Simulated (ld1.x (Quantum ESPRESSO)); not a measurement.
PBE ultrasoft dataset for Ta, scalar-relativistic all-electron reference.

The input file (ld1.x (Quantum ESPRESSO) 7.5):

```
&input
   title='Ta', zed=73., rel=1, dft='PBE', iswitch=3,
   config='[Xe] 4f14 5d2 6s0 6p0',
   nld=3, rlderiv=3.55, eminld=-4.0, emaxld=5.0, deld=0.02
 /
 &inputp
   pseudotype=3, tm=.true., lloc=-1, rcloc=2.55,
   nlcc=.false.,
   file_pseudopw='Ta.UPF', file_wfcaegen='ae.wfc', file_wfcncgen='nc.wfc', file_beta='beta', file_chi='chi', file_wfcusgen='us.wfc'
 /
6
6S  1  0   0.00   0.00  1.90  2.00  0.0
6S  1  0   0.00  -0.65  1.90  2.00  0.0
6P  2  1   0.00   0.00  2.95  3.25  0.0
6P  2  1   0.00  -0.90  2.95  3.25  0.0
5D  3  2   2.00   0.00  2.40  2.55  0.0
5D  3  2   0.00  -1.55  2.40  2.55  0.0
 &test
   configts(1)='5d2 6s0 6p0'
 /
```

Command:

```bash
ld1.x < Ta.in > Ta.out
```

The program printed (shortened: banner, matrices, multipoles, cross overlaps and the repeated all-electron block are left out):

```
Program LD1 v.7.5
     --------------------------- All-electron run ----------------------------

     Ta
     scalar relativistic calculation

     atomic number is 73.00
     dft =PBE   lsd =0 sic =0 latt =0  beta=0.20 tr2=1.0E-14
     Exchange-correlation= PBE
                           (   1   4   3   4   0   0   0)
     mesh =1273 r(mesh) = 100.43799 a.u. xmin = -7.00 dx = 0.01250
     1 Ry =  13.60569312 eV, c = 137.03599908

     n l     nl                  e(Ry)          e(Ha)          e(eV)
     1 0     1S 1( 2.00)     -4953.8441     -2476.9221    -67400.4832
     2 0     2S 1( 2.00)      -852.8339      -426.4169    -11603.3960
     2 1     2P 1( 6.00)      -747.5559      -373.7779    -10171.0158
     3 0     3S 1( 2.00)      -196.9659       -98.4830     -2679.8582
     3 1     3P 1( 6.00)      -165.6584       -82.8292     -2253.8973
     4 0     4S 1( 2.00)       -41.8079       -20.9040      -568.8260
     4 1     4P 1( 6.00)       -31.5404       -15.7702      -429.1289
     3 2     3D 1(10.00)      -129.1536       -64.5768     -1757.2249
     5 0     5S 1( 2.00)        -7.4259        -3.7129      -101.0343
     5 1     5P 1( 6.00)        -4.9350        -2.4675       -67.1439
     4 2     4D 1(10.00)       -18.4035        -9.2017      -250.3921
     4 3     4F 1(14.00)        -3.8855        -1.9427       -52.8647
     5 2     5D 1( 2.00)        -2.1409        -1.0704       -29.1284
     6 0     6S 1( 0.00)        -1.9976        -0.9988       -27.1786
     6 1     6P 1( 0.00)        -1.4776        -0.7388       -20.1042

     final scf error:  6.5E-15 reached in  34 iterations

     Etot =  -31205.670024 Ry,  -15602.835012 Ha, -424574.770038 eV

     Ekin =   34292.773565 Ry,   17146.386783 Ha,  466576.953468 eV
     Encl =  -76931.078606 Ry,  -38465.539303 Ha,-1046700.647133 eV
     Eh   =   12061.327683 Ry,    6030.663841 Ha,  164102.723106 eV
     Exc  =    -628.692666 Ry,    -314.346333 Ha,   -8553.799479 eV

     normalization and overlap integrals

     s(1S/1S) =  1.000000  <r> =   0.0187  <r2> =    0.0005  r(max) =   0.0116
     s(2S/2S) =  1.000000  <r> =   0.0789  <r2> =    0.0074  r(max) =   0.0670
     s(2P/2P) =  1.000000  <r> =   0.0706  <r2> =    0.0061  r(max) =   0.0549
     s(3S/3S) =  1.000000  <r> =   0.2048  <r2> =    0.0479  r(max) =   0.1891
     s(3P/3P) =  1.000000  <r> =   0.2049  <r2> =    0.0487  r(max) =   0.1868
     s(4S/4S) =  1.000000  <r> =   0.4587  <r2> =    0.2376  r(max) =   0.4315
     s(4P/4P) =  1.000000  <r> =   0.4877  <r2> =    0.2706  r(max) =   0.4480
     s(3D/3D) =  1.000000  <r> =   0.1856  <r2> =    0.0404  r(max) =   0.1529
     s(5S/5S) =  1.000000  <r> =   1.0962  <r2> =    1.3495  r(max) =   0.9847
     s(5P/5P) =  1.000000  <r> =   1.2778  <r2> =    1.8469  r(max) =   1.1158
     s(4D/4D) =  1.000000  <r> =   0.5231  <r2> =    0.3173  r(max) =   0.4593
     s(4F/4F) =  1.000000  <r> =   0.6372  <r2> =    0.5151  r(max) =   0.4424
     s(5D/5D) =  1.000000  <r> =   1.8424  <r2> =    3.9315  r(max) =   1.5061
     s(6S/6S) =  1.000000  <r> =   2.6919  <r2> =    8.0766  r(max) =   2.4523
     s(6P/6P) =  1.000000  <r> =   3.2458  <r2> =   11.7444  r(max) =   2.9581

     ------------------------ End of All-electron run ------------------------

     --------------------- Generating US pseudopotential ---------------------

      Generating local potential from pseudized AE potential:
      Matching radius rcloc =   2.5500

      Local pseudo, rcloc= 2.546 Estimated cut-off energy=     3.51 Ry

      Wfc   6S  rcut= 1.886  Using Troullier-Martins method
      Wfc-us  6S rcutus= 1.983  Estimated cut-off energy=    29.84 Ry

      Wfc   6S  rcut= 1.886  Using Troullier-Martins method
      Wfc-us  6S rcutus= 1.983  Estimated cut-off energy=    11.11 Ry

      Wfc   6P  rcut= 2.958  Using Troullier-Martins method
      Wfc-us  6P rcutus= 3.269  Estimated cut-off energy=     7.22 Ry

      Wfc   6P  rcut= 2.958  Using Troullier-Martins method
      Wfc-us  6P rcutus= 3.269  Estimated cut-off energy=     8.44 Ry

      Wfc   5D  rcut= 2.422  Using Troullier-Martins method
      Wfc-us  5D rcutus= 2.546  Estimated cut-off energy=    18.28 Ry

      Wfc   5D  rcut= 2.422  Using Troullier-Martins method
      Wfc-us  5D rcutus= 2.546  Estimated cut-off energy=    24.54 Ry

     ------------------- End of pseudopotential generation -------------------

     Computing logarithmic derivative in   3.54596

       Warning: n=1, l=0 expected 0 nodes, found 1
       Setting wfc to zero for this iteration
       (This warning will only be printed once per wavefunction)

       Zero norm: self consistency problem; state:  2 (l=  0, j=0.0)
     Computing logarithmic derivative in   3.54596
     Computing the partial wave expansion
     R is outside the sphere for l=    0 j= 0.00
     R is outside the sphere for l=    0 j= 0.00
     R is outside the sphere for l=    1 j= 0.00
     R is outside the sphere for l=    1 j= 0.00
     R is outside the sphere for l=    2 j= 0.00
     R is outside the sphere for l=    2 j= 0.00

     ---------------------- Testing the pseudopotential ----------------------

     Ta
     scalar relativistic calculation

     atomic number is 73.00   valence charge is  5.00
     dft =PBE   lsd =0 sic =0 latt =0  beta=0.20 tr2=1.0E-14
     mesh =1273 r(mesh) = 100.43799 xmin = -7.00 dx = 0.01250

     n l     nl             e AE (Ry)        e PS (Ry)    De AE-PS (Ry)
     3 2     5D   1( 2.00)       -2.14090       -2.14090        0.00000
     1 0     6S   1( 0.00)       -1.99759       -1.99759        0.00000
     2 1     6P   1( 0.00)       -1.47763       -1.47763        0.00000

     eps = 5.4E-18  iter =  4

     Etot =  -31205.670024 Ry,  -15602.835012 Ha, -424574.770038 eV
     Etotps =    -5.931821 Ry,      -2.965910 Ha,     -80.706533 eV

     Ekin =       4.470508 Ry,       2.235254 Ha,      60.824362 eV
     Encl =     -11.820621 Ry,      -5.910311 Ha,    -160.827744 eV
     Ehrt =       1.955157 Ry,       0.977578 Ha,      26.601265 eV
     Ecxc =      -1.074010 Ry,      -0.537005 Ha,     -14.612656 eV
     Epseu=       0.537146 Ry,       0.268573 Ha,       7.308239 eV

     ---------------------- End of pseudopotential test ----------------------
```

A Bessel basis up to 400 Ry misses an occupied level by 0.10 Ry, so cutoffs and ghosts were not judged. Its overlap operator is not positive definite in a basis up to 400 Ry (lowest eigenvalue s -2.16), so the file is unfit for use: the generalised eigenproblem breaks down once the basis is large enough, and its test numbers describe a broken file.

Generation and configuration tests took about 1.1 s on one core of a shared server CPU.
